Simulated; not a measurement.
Ligand exchange: GaH2Cl + C4H9I → GaH2I + C4H9Cl

Species: GaH2Cl `[Cl][GaH2]`, singlet; C4H9I (tert-butyl iodide) `CC(C)(C)I`, singlet; GaH2I `[GaH2][I]`, singlet; C4H9Cl (2-chloro-2-methylpropane) `CC(C)(C)Cl`, singlet. The partners trade Cl for I: Ga–Cl and C–I bonds give way to Ga–I and C–Cl.

Shapes, held fixed at every level: PBE0-D4/def2-TZVP. Programs: an electronic-structure code. The zero-point and thermal change to 298 K, harmonic and unscaled (PBE0-D4/def2-TZVP), is +0.7 kJ/mol.

Q: Estimate ΔH(298 K) of this reaction.

A: The highest level, CCSD(T)/def2-TZVPP, gives ΔH(298 K) = +2.5 kJ/mol; the levels span -12.5 to +2.5. That is about zero within the method's error. They disagree on the sign: 1 of 8 are positive. The column of differences is taken from that level and isn't an error. No measured value is set beside it here. For atoms past krypton def2 sets carry core potentials with scalar relativity. Relativity is left out for Ga unless named. Correlated rows may include outer-core shells of Ga, I, which these sets cover unevenly.

```
                level                    kind  ΔH(298 K) (kJ/mol)  less CCSD(T)/def2-TZVPP
        HF/def2-TZVPP            Hartree–Fock               -12.5                    -15.0
    PBE-D4/def2-TZVPP                     GGA                -2.7                     -5.2
  B3LYP-D4/def2-TZVPP           global hybrid                -1.0                     -3.5
   PBE0-D4/def2-TZVPP           global hybrid                -5.6                     -8.1
r2SCAN0-D4/def2-TZVPP           global hybrid                -6.2                     -8.7
   wB97M-V/def2-TZVPP  range-separated hybrid                -3.9                     -6.4
    B2PLYP/def2-TZVPP           double hybrid                -1.6                     -4.1
   CCSD(T)/def2-TZVPP   coupled cluster or CI                +2.5                      0.0
```

Timing: 32 timed runs behind this (inputs of 4 to 14 atoms) needed 0.5 s to 2.6 min of wall time each (median 3.6 s), on 2 to 4 threads of various AMD EPYC, Arm Neoverse and Intel Xeon processors (where recorded), plus one NVIDIA H100 GPU for 8 of the runs. Some hosts and some GPUs were shared, and the program was a development build.
